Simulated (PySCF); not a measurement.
Species: C₆H₈O₂.
InChI=1S/C6H8O2/c7-5-8-6-3-1-2-4-6/h3,5H,1-2,4H2

The calculation used PySCF 2.14.0, density-fitted response routines, TDDFT PBE0/def2-SVPD, vertical, gas phase, core orbitals frozen in the response. Geometry: GFN2-xTB, one conformer, isolated molecule.

| state | E (eV) | λ (nm) | f | \|μ\| (D) | main configurations (H = HOMO, L = LUMO) |
| --- | --- | --- | --- | --- | --- |
| S1 | 5.58 | 222.1 | 0.139 | 2.56 | H→L (97%) |
| S2 | 5.64 | 219.8 | 0.0018 | 0.29 | H-1→L (95%) |
| S3 | 6.50 | 190.8 | 0.0014 | 0.24 | H→L+1 (98%) |
| S4 | 7.08 | 175.2 | 0.0018 | 0.26 | H→L+3 (90%) |
| S5 | 7.26 | 170.7 | 0.129 | 2.17 | H→L+2 (86%) |
| S6 | 7.44 | 166.7 | 0.0048 | 0.41 | H→L+4 (92%) |

Triplets, Tamm–Dancoff:

| state | E (eV) | λ (nm) | main configurations (H = HOMO, L = LUMO) |
| --- | --- | --- | --- |
| T1 | 4.10 | 302.1 | H→L (74%), H→L+2 (21%) |
| T2 | 5.07 | 244.5 | H-1→L (92%) |

The lowest singlet lies at 5.58 eV (222 nm, ultraviolet) and is of moderate strength; its leading configuration is HOMO→LUMO (97%). The lowest level is also the most intense of those listed (f = 0.139). Löwdin shares by element: HOMO carbon 65% or more, oxygen 10% or more (atoms not listed hold the other 25%); LUMO carbon 42% or more, oxygen 38% (atoms not listed hold the other 20%). The oscillator strengths of these states sum to 0.278; summed over the whole spectrum of an exact calculation they would give the number of electrons, 60 (Thomas–Reiche–Kuhn). Orbital energies (eV): HOMO-3 -9.87, HOMO-2 -9.65, HOMO-1 -8.35, HOMO -6.93, LUMO -0.47, LUMO+1 0.72, LUMO+2 1.10. Weighted by f, the mean energy of these states is 6.41 eV. Only the lowest 6 singlets were computed, as vertical energies without vibronic structure.

Time and hardware: the TDDFT PBE0/def2-SVPD run behind this (16 atoms in its input) took 48 s of wall time on one thread of Arm Neoverse V2, with a peak memory of 0.89 GiB. The host was shared with other jobs, which can slow a run.
